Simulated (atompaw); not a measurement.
PBE PAW (atompaw) dataset for Zn (Z = 30), scalar-relativistic all-electron reference.

Input for atompaw 4.2.0.5:

```
Zn 30
GGA-PBE scalarrelativistic loggrid 1500 logderivrange -3 5 201
4 4 3 0 0 0
4 1 0
0 0 0
c
c
c
v
c
c
v
v
2
2.70 2.60 2.35 1.65
y
0.35
n
y
5.1
n
y
0.05
n
modrrkj vanderbiltortho besselshape
bessel
2.70
2.50
2.70
2.70
1.30
1.30
PWSCFOUT
UPFDX 0.0125d0 UPFXMIN -7.d0 UPFZMESH 30.d0
END
```

Command:

```bash
atompaw < Zn.input > Zn.log
```

Output (summary file):

```
Completed calculations for Zn (AE)

 Exchange-correlation type: GGA, Perdew-Burke-Ernzerhof

 Radial integration grid is logarithmic
 r0 =   2.7940573E-04 h =   8.3821719E-03   n =      1500 rmax =   8.0000000E+01

 Scalar relativistic calculation

 AEatom converged in  35 iterations
   nz     =  30.00
   delta  =       9.607960026744E-17

 All Electron Orbital energies:
  n  l      occupancy      energy
  1  0      2.0000000E+00 -7.0012894E+02
  2  0      2.0000000E+00 -8.5135850E+01
  3  0      2.0000000E+00 -9.4984032E+00
  4  0      2.0000000E+00 -4.3943888E-01
  2  1      6.0000000E+00 -7.3794732E+01
  3  1      6.0000000E+00 -6.1299703E+00
  4  1      0.0000000E+00 -8.1992200E-02
  3  2      1.0000000E+01 -7.4530839E-01

 Total energy
   Total                    :    -3592.03754354119110

 ---
 Completed calculations for Zn (SC)

 Exchange-correlation type: GGA, Perdew-Burke-Ernzerhof

 Radial integration grid is logarithmic
 r0 =   2.7940573E-04 h =   8.3821719E-03   n =      1500 rmax =   8.0000000E+01

 Scalar relativistic calculation

 SCatom converged in   2 iterations
   nz     =  30.00
   delta  =       4.983040389275E-17

 Valence Electron Orbital energies:
  n  l      occupancy      energy
   4  0      2.0000000E+00 -4.3943888E-01
   4  1      0.0000000E+00 -8.1992199E-02
   3  2      1.0000000E+01 -7.4530839E-01

 Total energy
   Total                    :    -3592.03754355156434
   Valence                  :     -243.75144039798155

 PAW parameters:
       lmax =            2
         rc =    2.7061566657030491
        irc =         1096
   rc_shape =    2.6169178065613394
    rc_vloc =    2.3664710904572814
    rc_core =    1.6502309103830526
   Vloc: truncated form - Vps(r)=A.sin(qr)/r for r<rc
   Projector type: modified RKKJ projectors + Vanderbilt ortho.
   Bessel compensation charge shape zeroed at   2.6169E+00

 Number of basis functions     6
 No.   n  nodes  l      Energy         Cp coeff         Occ
  1    4    3    0   -0.4394389E+00 -0.3956151E+01  0.2000000E+01
  2  999    4    0    0.3500000E+00  0.7312885E-01  0.0000000E+00
  3    4    2    1   -0.8199220E-01 -0.1376667E+03  0.0000000E+00
  4  999    3    1    0.5100000E+01 -0.1375208E+01  0.0000000E+00
  5    3    0    2   -0.7453084E+00  0.2543076E+00  0.1000000E+02
  6  999    1    2    0.5000000E-01  0.7093579E-02  0.0000000E+00

 Eigenvalues of overlap operator (in the basis of projectors):
    1        1.42754342E-02
    2        3.48083840E-02
    3        5.10199403E-01
    4        9.43128158E-01
    5        8.42025809E+00
    6        9.74697362E+00

 Orbital leakage outside PAW augmentation regions
   orb  is_core?  %out_of_sphere
   1 0    T          -0.00
   2 0    T          -0.00
   3 0    T           0.00
   4 0    F          41.10
   2 1    T           0.00
   3 1    T           0.01
   4 1    F          77.77
   3 2    F           1.28

 Summary of PAW energies
   Total valence energy     :   -243.75151206025993
   Smooth energy            :     43.10259763812763
   One center               :   -286.85410969838756
   Smooth kinetic           :     45.08511982689752
   Vloc energy              :      5.86361683151022
   Smooth exch-corr         :     -8.68279514302765
   One-center xc            :   -134.33973280187953
```

The run took about 5 s on one core of a shared server CPU.
